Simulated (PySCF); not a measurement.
# What settings do to a single point of Er(HCS2)3

The sound run of Er(HCS2)3 (singlet in the valence; each metal's 4f electrons, 11 of them, lie in its core potential, out of spins and levels) uses PySCF 2.14.0, RKS TPSS, Er lcecp-1-SVP with ECP57, S def2-SVP, C def2-SVP, H def2-SVP; non-relativistic Hamiltonian with scalar-relativistic core potentials where named; density fitting; no spin-orbit coupling, grid (50, 194), threshold 1e-8 Eh and 55 cycles, at the relaxed geometry:

```xyz
13

Er    0.0000    0.0000    0.0000
S     2.3223   -0.6425    1.3851
S     2.3223    0.6425   -1.3851
C     3.0709    0.0000    0.0000
H     4.1749    0.0000    0.0000
S    -0.6048    2.3324    1.3851
S    -1.7175    1.6899   -1.3851
C    -1.5355    2.6595    0.0000
H    -2.0875    3.6156    0.0000
S    -1.7175   -1.6899    1.3851
S    -0.6047   -2.3324   -1.3851
C    -1.5354   -2.6595    0.0000
H    -2.0874   -3.6156    0.0000
```

There Er1 has a Mulliken charge of 1.05 e and the dipole about the centre of mass is 0.00 D. Each run below changes one thing and starts from free metal ions and neutral atoms unless it says otherwise; with 55 cycles, smearing, a level shift and second-order steps follow where DIIS fails, and their cycles count. Energy shifts count from the sound run. On f atoms grids over 110 angular points are at least (60, 302).

| change | outcome | cycles | energy shift (eV) | largest force component (eV/Å) | charge on Er1 (e) | dipole about the centre of mass (D) |
| --- | --- | --- | --- | --- | --- | --- |
| all coordinates × 0.94 | converged | 9 | 2.04 | 4.21 | 0.91 | 0.00 |
| threshold 0.0001 | converged | 6 | 0.0001 | 0.01 | 1.05 | 0.00 |
| grid (15, 26) | converged | 11 | 4.31 | 2.17 | 1.04 | 0.14 |

**Question.** How does the run with this change end: start from a density of up to 30 smeared cycles (not counted)?

**Answer.** outcome converged, cycles 8, energy shift (eV) 0.0000, largest force component (eV/Å) 0.01, charge on Er1 (e) 1.05, dipole about the centre of mass (D) 0.00.

Unsound on purpose, so not properties of the compound: grid (15, 26).

Forces carry noise of the integration grid, about 0.01 to 0.03 eV/Å.

No frequency check is given that shows the relaxed geometry to be a minimum. An lcecp potential fixes the number of 4f electrons, so in runs with it no electron can move into or out of that shell.

Timing: 6 timed runs behind this (inputs of 13 atoms) took 12 s to 3 min of wall time each (median 18 s), on 4 threads of Intel Xeon Platinum 8375C (Ice Lake). The hosts were shared with other jobs, which can slow a run.
